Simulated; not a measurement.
A short molecular-dynamics run on Cr(3-Clacac)3 (C15H18Cl3CrO6).

```yaml
crystal:
  periodic: [false, false, false]
  atoms:
    - {symbol: Cr, position_ang: [-0.007237, -0.025795, -0.005733]}
    - {symbol: O, position_ang: [0.057161, -0.095013, 1.944210]}
    - {symbol: C, position_ang: [1.081235, -0.129408, 2.710749]}
    - {symbol: C, position_ang: [0.802299, -0.171356, 4.191352]}
    - {symbol: C, position_ang: [2.418542, -0.130653, 2.230558]}
    - {symbol: Cl, position_ang: [3.714451, -0.159777, 3.425660]}
    - {symbol: C, position_ang: [2.788172, -0.124951, 0.858677]}
    - {symbol: C, position_ang: [4.241718, -0.138104, 0.460276]}
    - {symbol: O, position_ang: [1.940334, -0.111235, -0.099768]}
    - {symbol: H, position_ang: [1.260986, 0.699920, 4.701688]}
    - {symbol: H, position_ang: [1.254300, -1.074287, 4.649869]}
    - {symbol: H, position_ang: [-0.290367, -0.171886, 4.352190]}
    - {symbol: H, position_ang: [4.313444, -0.136751, -0.641820]}
    - {symbol: H, position_ang: [4.767539, 0.746012, 0.874928]}
    - {symbol: H, position_ang: [4.755729, -1.029197, 0.874401]}
    - {symbol: O, position_ang: [-1.956396, 0.047569, 0.068000]}
    - {symbol: C, position_ang: [-2.716212, 1.072802, 0.162662]}
    - {symbol: C, position_ang: [-4.197093, 0.799348, 0.225648]}
    - {symbol: C, position_ang: [-2.229076, 2.406919, 0.207510]}
    - {symbol: Cl, position_ang: [-3.416212, 3.705098, 0.326241]}
    - {symbol: C, position_ang: [-0.856804, 2.771836, 0.160447]}
    - {symbol: C, position_ang: [-0.451270, 4.222906, 0.200124]}
    - {symbol: O, position_ang: [0.096447, 1.921454, 0.083939]}
    - {symbol: H, position_ang: [-4.725119, 1.300169, -0.611159]}
    - {symbol: H, position_ang: [-4.631406, 1.211513, 1.159157]}
    - {symbol: H, position_ang: [-4.364347, -0.291402, 0.180405]}
    - {symbol: H, position_ang: [0.650105, 4.290566, 0.153384]}
    - {symbol: H, position_ang: [-0.901691, 4.778181, -0.647648]}
    - {symbol: H, position_ang: [-0.823401, 4.709793, 1.124384]}
    - {symbol: O, position_ang: [-0.087755, -1.974555, -0.074010]}
    - {symbol: C, position_ang: [-0.162208, -2.738636, -1.097757]}
    - {symbol: C, position_ang: [-0.226831, -4.218624, -0.819828]}
    - {symbol: C, position_ang: [-0.184691, -2.256366, -2.434096]}
    - {symbol: Cl, position_ang: [-0.273104, -3.448275, -3.730289]}
    - {symbol: C, position_ang: [-0.143936, -0.884747, -2.802152]}
    - {symbol: C, position_ang: [-0.165469, -0.483640, -4.254861]}
    - {symbol: O, position_ang: [-0.089017, 0.071281, -1.953243]}
    - {symbol: H, position_ang: [0.622026, -4.745872, -1.300858]}
    - {symbol: H, position_ang: [-1.150026, -4.657611, -1.249821]}
    - {symbol: H, position_ang: [-0.203706, -4.381542, 0.272273]}
    - {symbol: H, position_ang: [-0.128089, 0.617914, -4.325239]}
    - {symbol: H, position_ang: [0.695296, -0.927422, -4.795349]}
    - {symbol: H, position_ang: [-1.078309, -0.866184, -4.755051]}
basis:
  gaussian: {orbitals: "6-31G*", fitting: {mean_field: def2-universal-jkfit}}
magnetization: {spin_polarized: true, initial_magnetization: 3}
hamiltonian: {xc: {name: BLYP}, dispersion: d4}
md: {timestep: 1 fs, n_steps: 25, ensemble: nve, temperature: 700, initial_velocities: maxwell_boltzmann, seed: 925}
scf: {omitted_lower_state_checks: [starts]}
```

```sh
$ dft run in.yaml --threads 2 --pin off --events-out ev --progress --plain --max-ram 32768MiB --backend cuda --devices 0, --max-vram 18GiB
```

| step | time (fs) | potential energy (eV) | kinetic (eV) | T (K) | conserved (eV) |
| --- | --- | --- | --- | --- | --- |
| 0 | 0.0 | -94117.4895 | 3.7098 | 700 | -94113.7797 |
| 1 | 1.0 | -94117.2352 | 3.4680 | 654 | -94113.7671 |
| 2 | 2.0 | -94116.6501 | 2.9122 | 550 | -94113.7379 |
| 3 | 3.0 | -94116.1598 | 2.4317 | 459 | -94113.7282 |
| 4 | 4.0 | -94115.9159 | 2.1742 | 410 | -94113.7417 |
| 5 | 5.0 | -94115.7331 | 1.9833 | 374 | -94113.7497 |
| 6 | 6.0 | -94115.4753 | 1.7290 | 326 | -94113.7463 |
| 7 | 7.0 | -94115.1957 | 1.4632 | 276 | -94113.7325 |
| 8 | 8.0 | -94115.1131 | 1.3939 | 263 | -94113.7191 |
| 9 | 9.0 | -94115.4128 | 1.6822 | 317 | -94113.7306 |
| 10 | 10.0 | -94115.9232 | 2.1661 | 409 | -94113.7572 |
| 11 | 11.0 | -94116.2494 | 2.4790 | 468 | -94113.7704 |
| 12 | 12.0 | -94116.1874 | 2.4271 | 458 | -94113.7603 |
| 13 | 13.0 | -94115.8994 | 2.1639 | 408 | -94113.7355 |
| 14 | 14.0 | -94115.7405 | 2.0091 | 379 | -94113.7314 |
| 15 | 15.0 | -94115.7778 | 2.0297 | 383 | -94113.7481 |
| 16 | 16.0 | -94115.7750 | 2.0183 | 381 | -94113.7568 |
| 17 | 17.0 | -94115.5870 | 1.8349 | 346 | -94113.7521 |
| 18 | 18.0 | -94115.2883 | 1.5531 | 293 | -94113.7352 |
| 19 | 19.0 | -94115.1406 | 1.4199 | 268 | -94113.7207 |
| 20 | 20.0 | -94115.3464 | 1.6136 | 304 | -94113.7328 |
| 21 | 21.0 | -94115.7301 | 1.9724 | 372 | -94113.7577 |
| 22 | 22.0 | -94115.9228 | 2.1550 | 407 | -94113.7678 |
| 23 | 23.0 | -94115.7741 | 2.0207 | 381 | -94113.7535 |
| 24 | 24.0 | -94115.5072 | 1.7776 | 335 | -94113.7296 |
| 25 | 25.0 | -94115.4590 | 1.7262 | 326 | -94113.7328 |

Velocities are drawn at the set temperature; a run this short doesn't reach equilibrium.

The 6-31G sets use Cartesian d functions.

Frames (Å, forces in eV/Å):

```xyz
43
time=0.0 fs
Cr   -0.007   -0.026   -0.006   -0.001    0.001    0.001
O     0.057   -0.095    1.944   -0.522    0.018   -0.265
C     1.081   -0.129    2.711    0.621   -0.011    0.185
C     0.802   -0.171    4.191   -0.096   -0.005    0.397
C     2.419   -0.131    2.231   -0.436    0.005   -0.398
Cl    3.714   -0.160    3.426    0.409   -0.008    0.373
C     2.788   -0.125    0.859    0.236    0.000    0.604
C     4.242   -0.138    0.460    0.388   -0.006   -0.127
O     1.940   -0.111   -0.100   -0.307   -0.013   -0.499
H     1.261    0.700    4.702   -0.120   -0.140   -0.068
H     1.254   -1.074    4.650   -0.119    0.147   -0.060
H    -0.290   -0.172    4.352    0.203   -0.002    0.003
H     4.313   -0.137   -0.642    0.018   -0.001    0.202
H     4.768    0.746    0.875   -0.073   -0.145   -0.113
H     4.756   -1.029    0.874   -0.073    0.145   -0.114
O    -1.956    0.048    0.068    0.263   -0.522   -0.056
C    -2.716    1.073    0.163   -0.182    0.622    0.046
C    -4.197    0.799    0.226   -0.397   -0.095    0.013
C    -2.229    2.407    0.208    0.394   -0.437   -0.041
Cl   -3.416    3.705    0.326   -0.368    0.410    0.037
C    -0.857    2.772    0.160   -0.603    0.237    0.036
C    -0.451    4.223    0.200    0.129    0.387    0.014
O     0.096    1.921    0.084    0.497   -0.307   -0.025
H    -4.725    1.300   -0.611    0.071   -0.127    0.133
H    -4.631    1.212    1.159    0.056   -0.113   -0.154
H    -4.364   -0.291    0.180   -0.001    0.202    0.011
H     0.650    4.291    0.153   -0.202    0.020    0.009
H    -0.902    4.778   -0.648    0.119   -0.079    0.136
H    -0.823    4.710    1.124    0.107   -0.068   -0.150
O    -0.088   -1.975   -0.074    0.044    0.265    0.525
C    -0.162   -2.739   -1.098   -0.033   -0.185   -0.623
C    -0.227   -4.219   -0.820   -0.012   -0.397    0.096
C    -0.185   -2.256   -2.434    0.029    0.395    0.436
Cl   -0.273   -3.448   -3.730   -0.027   -0.370   -0.409
C    -0.144   -0.885   -2.802   -0.025   -0.605   -0.238
C    -0.165   -0.484   -4.255   -0.009    0.128   -0.387
O    -0.089    0.071   -1.953    0.012    0.501    0.308
H     0.622   -4.746   -1.301   -0.136    0.071    0.124
H    -1.150   -4.658   -1.250    0.151    0.057    0.116
H    -0.204   -4.382    0.272   -0.007   -0.002   -0.203
H    -0.128    0.618   -4.325   -0.007   -0.202   -0.018
H     0.695   -0.927   -4.795   -0.139    0.118    0.076
H    -1.078   -0.866   -4.755    0.149    0.109    0.070
43
time=6.0 fs
Cr   -0.013   -0.023    0.012   -0.081   -0.089   -0.500
O     0.020   -0.102    1.929    1.606   -0.177    1.034
C     1.128   -0.181    2.670   -4.477    0.104    2.018
C     0.829   -0.135    4.212    0.249   -1.109    0.072
C     2.394   -0.195    2.234    3.303    0.780   -0.797
Cl    3.718   -0.152    3.436    0.165   -0.100    0.415
C     2.844   -0.024    0.909   -1.875   -2.339   -2.807
C     4.277   -0.128    0.440   -0.149    1.396    1.251
O     1.961   -0.136   -0.076    0.705    0.771    0.886
H     1.197    0.830    4.598    0.180   -0.158    0.163
H     1.243   -1.007    4.865   -0.151    1.296   -1.220
H    -0.252   -0.163    4.368   -0.259    0.068   -0.247
H     4.405    0.006   -0.632   -0.303   -0.197   -0.288
H     4.749    0.724    0.954    0.688   -0.016   -0.081
H     4.745   -1.032    0.831    0.158   -0.305   -0.020
O    -1.953    0.079    0.095   -0.816   -0.069   -0.171
C    -2.806    1.092    0.177    4.416   -1.447    0.419
C    -4.205    0.722    0.240   -0.068    0.689   -1.535
C    -2.213    2.350    0.233   -0.932    1.605   -0.259
Cl   -3.395    3.720    0.301   -0.182    0.145    0.074
C    -0.846    2.747    0.126   -2.241    0.460    0.518
C    -0.468    4.200    0.163    1.854   -0.568   -0.038
O     0.082    1.912    0.090    2.059   -1.244   -0.249
H    -4.544    1.272   -0.680   -1.032   -0.423    0.713
H    -4.595    1.125    1.170   -0.871   -0.100    0.154
H    -4.209   -0.361    0.080   -0.609   -0.050    0.327
H     0.657    4.182    0.089   -0.718    0.262   -0.361
H    -0.921    4.726   -0.694   -0.028    0.429    0.556
H    -0.635    4.581    1.182   -0.679    0.539   -0.265
O    -0.113   -1.993   -0.054    0.174    2.047    1.584
C    -0.173   -2.664   -1.096    0.041   -5.141   -0.691
C    -0.208   -4.277   -0.781   -1.662    1.581   -1.287
C    -0.226   -2.269   -2.439    0.243    1.134    0.215
Cl   -0.283   -3.409   -3.752   -0.054   -0.940   -0.409
C    -0.140   -0.922   -2.818    0.080    1.191   -0.256
C    -0.151   -0.463   -4.247   -1.012   -0.493   -1.555
O    -0.085    0.076   -1.991    0.055   -0.332    0.677
H     0.515   -4.866   -1.358    0.946    0.134    0.853
H    -1.093   -4.670   -1.314   -0.520    0.266    0.096
H    -0.444   -4.436    0.291    0.984   -0.089   -0.301
H    -0.217    0.630   -4.278    0.415    0.053   -0.047
H     0.576   -0.895   -4.962    0.740    0.311    0.695
H    -1.037   -0.839   -4.814   -0.340    0.123    0.662
43
time=12.0 fs
Cr   -0.020   -0.020    0.026    0.337   -0.453   -0.933
O     0.012   -0.112    1.934    0.856   -0.272    1.033
C     1.077   -0.229    2.678    0.818    0.603    0.929
C     0.853   -0.105    4.221   -3.213    1.293   -1.983
C     2.440   -0.238    2.220   -0.641    0.966    0.422
Cl    3.723   -0.145    3.451    0.175   -0.124    0.353
C     2.857    0.014    0.893   -0.061   -2.554   -0.367
C     4.312   -0.083    0.450    0.539    0.493    0.324
O     1.992   -0.145   -0.039   -0.886    0.845   -1.046
H     1.178    0.903    4.535    0.058   -0.063   -0.033
H     1.293   -0.809    4.863    0.934   -1.394    0.760
H    -0.301   -0.140    4.326    1.532    0.002    0.145
H     4.404    0.089   -0.650   -0.147   -0.209    0.600
H     4.916    0.675    0.994   -0.007   -0.172   -0.237
H     4.748   -1.083    0.753   -0.452    0.681   -0.344
O    -1.962    0.106    0.118    0.540   -1.685   -0.274
C    -2.789    1.075    0.203    1.083   -0.701    0.349
C    -4.215    0.661    0.227   -0.712    0.452    0.558
C    -2.221    2.336    0.251   -1.196    2.278   -0.316
Cl   -3.376    3.737    0.277   -0.323   -0.124    0.122
C    -0.887    2.730    0.106    0.809   -0.693    0.534
C    -0.451    4.166    0.128   -0.479    0.281    0.517
O     0.104    1.882    0.092   -0.160    0.586   -0.234
H    -4.696    1.160   -0.611   -0.549    0.148   -0.368
H    -4.772    0.976    1.157    0.491   -0.264   -0.606
H    -4.231   -0.429    0.079   -0.185    0.096    0.165
H     0.602    4.157   -0.074    0.937    0.168   -0.121
H    -0.961    4.801   -0.602   -0.200    0.052   -0.088
H    -0.628    4.596    1.144    0.017   -0.076   -0.401
O    -0.135   -1.976   -0.010    0.079   -0.646   -1.741
C    -0.182   -2.717   -1.104    0.259   -1.507    2.180
C    -0.231   -4.296   -0.781   -0.204    0.945   -1.646
C    -0.260   -2.254   -2.436    0.416   -0.206    0.510
Cl   -0.294   -3.378   -3.778   -0.077   -1.038   -0.377
C    -0.134   -0.927   -2.839    0.070    2.057    0.304
C    -0.162   -0.451   -4.273    0.245   -0.186   -0.801
O    -0.079    0.074   -2.015    0.106   -0.395    0.955
H     0.644   -4.919   -1.155   -0.715    0.884    0.179
H    -1.142   -4.612   -1.336    0.327   -0.385    0.107
H    -0.404   -4.508    0.271    0.140    0.368    0.448
H    -0.184    0.645   -4.244    0.119    0.032   -0.027
H     0.680   -0.785   -4.955   -0.638    0.034    0.766
H    -1.108   -0.792   -4.716   -0.043   -0.115   -0.316
43
time=18.0 fs
Cr   -0.024   -0.021    0.035    0.863   -0.958   -0.849
O     0.022   -0.128    1.959   -0.425   -0.243    0.116
C     1.041   -0.260    2.713    3.682    1.034   -0.483
C     0.831   -0.062    4.193    2.985   -1.236    0.917
C     2.477   -0.255    2.216   -2.297    0.548    0.855
Cl    3.730   -0.139    3.469    0.292   -0.087    0.173
C     2.867   -0.017    0.869    1.266   -1.106    2.578
C     4.354   -0.020    0.472   -0.773   -0.096   -0.293
O     2.004   -0.137   -0.026   -1.793    0.446   -2.535
H     1.184    0.954    4.466   -0.067   -0.084   -0.084
H     1.495   -0.787    4.883   -1.582    1.253   -1.451
H    -0.195   -0.131    4.361   -2.086   -0.307    0.777
H     4.367    0.129   -0.597    0.212    0.402   -0.735
H     5.096    0.603    0.980   -0.374    0.398    0.264
H     4.675   -1.043    0.618    0.321   -0.745    0.226
O    -1.959    0.096    0.136    1.701   -2.615   -0.219
C    -2.743    1.045    0.238   -2.985    1.711   -0.298
C    -4.245    0.613    0.211   -0.894    0.119   -0.724
C    -2.260    2.380    0.260   -0.044   -0.161   -0.311
Cl   -3.361    3.752    0.254   -0.788    0.076    0.173
C    -0.909    2.700    0.101    2.051    0.251    0.415
C    -0.432    4.138    0.096    0.493    1.019   -1.256
O     0.126    1.861    0.088   -1.427    1.025   -0.132
H    -4.967    1.039   -0.562    1.402   -0.032    0.113
H    -4.861    0.795    1.082    0.300    0.603    1.184
H    -4.311   -0.480    0.123    0.456   -0.078   -0.300
H     0.660    4.192   -0.259   -1.357   -0.063    0.784
H    -1.039    4.866   -0.504    0.262   -0.840   -0.395
H    -0.623    4.617    1.058    0.580   -0.192    0.820
O    -0.155   -1.970    0.004    0.209   -2.100   -1.993
C    -0.186   -2.810   -1.063   -0.387    3.473   -0.077
C    -0.267   -4.282   -0.808   -0.012    0.474    1.731
C    -0.281   -2.243   -2.418    0.727   -0.586    0.858
Cl   -0.305   -3.357   -3.807   -0.084   -0.796   -0.065
C    -0.127   -0.883   -2.853   -0.541   -0.816    0.590
C    -0.178   -0.439   -4.312   -1.041    0.690    1.479
O    -0.071    0.067   -2.017    0.217    1.022    1.586
H     0.678   -4.784   -0.965    0.501   -0.441   -1.243
H    -1.139   -4.676   -1.339    0.214   -0.564   -0.095
H    -0.312   -4.457    0.295   -0.789    0.374   -0.354
H    -0.116    0.659   -4.229   -0.346   -0.019   -0.254
H     0.713   -0.730   -4.826    0.402   -0.868   -0.997
H    -1.182   -0.765   -4.692    0.953    0.112   -0.496
43
time=25.0 fs
Cr   -0.022   -0.029    0.038    0.852   -1.179   -0.292
O     0.029   -0.154    1.993    0.842   -0.314   -0.215
C     1.105   -0.259    2.734   -1.056    1.079   -1.392
C     0.829   -0.027    4.173   -2.907    1.031    0.044
C     2.449   -0.255    2.240    0.360    0.159    0.348
Cl    3.742   -0.134    3.492    0.123   -0.147    0.087
C     2.904   -0.092    0.908   -1.990    0.443   -1.085
C     4.383    0.038    0.478   -0.638   -1.839   -1.088
O     1.985   -0.115   -0.062    1.559    0.094    0.992
H     1.153    1.005    4.369   -0.151    0.166    0.302
H     1.446   -0.642    4.702    1.912   -1.851    2.188
H    -0.278   -0.188    4.561    1.901    0.333   -1.242
H     4.391    0.302   -0.617   -0.011    0.044    0.850
H     5.128    0.629    1.049   -0.711   -0.158    0.099
H     4.675   -1.072    0.505    0.325    1.126    0.039
O    -1.925    0.030    0.152   -1.625    1.433    0.259
C    -2.774    1.051    0.264   -0.067   -0.813   -1.201
C    -4.300    0.559    0.199    1.882   -0.020    2.233
C    -2.301    2.420    0.260    1.802   -2.725   -0.278
Cl   -3.353    3.772    0.229   -1.222    0.649    0.163
C    -0.874    2.677    0.110   -0.482    1.509    0.239
C    -0.419    4.134    0.044   -1.173   -0.407    1.889
O     0.116    1.861    0.081   -0.411   -0.136    0.086
H    -4.898    0.979   -0.588   -0.302    0.691   -0.546
H    -4.756    0.758    1.223    0.132   -0.007   -1.030
H    -4.246   -0.538    0.078    0.007    0.221   -0.030
H     0.571    4.213   -0.297    1.671   -0.114   -0.748
H    -1.087    4.714   -0.567   -0.381    0.664   -0.286
H    -0.409    4.529    1.109   -0.274   -0.057   -0.850
O    -0.171   -2.013   -0.028    0.393    0.041    0.850
C    -0.206   -2.806   -1.027   -1.138    1.926   -3.298
C    -0.299   -4.263   -0.801    1.723   -1.200    0.281
C    -0.281   -2.245   -2.375    0.654    0.612   -1.136
Cl   -0.320   -3.343   -3.841   -0.074   -0.497    0.669
C    -0.140   -0.858   -2.846   -0.908   -1.420    1.179
C    -0.202   -0.409   -4.319    2.323   -0.896    0.077
O    -0.056    0.084   -1.980    0.099    0.607    0.459
H     0.736   -4.688   -1.115   -1.196    0.283    0.760
H    -1.016   -4.900   -1.354   -0.126    0.723   -0.042
H    -0.465   -4.310    0.286    0.193   -0.722    0.003
H    -0.141    0.686   -4.316    0.120    0.002   -0.137
H     0.704   -0.892   -4.888   -1.235    0.975    0.848
H    -1.059   -0.743   -4.881   -0.794   -0.311   -0.046
```

Run time 2.1 min (2 threads of AMD EPYC 7R13 on a shared host and a share (18 GiB) of an NVIDIA H100 80GB HBM3).
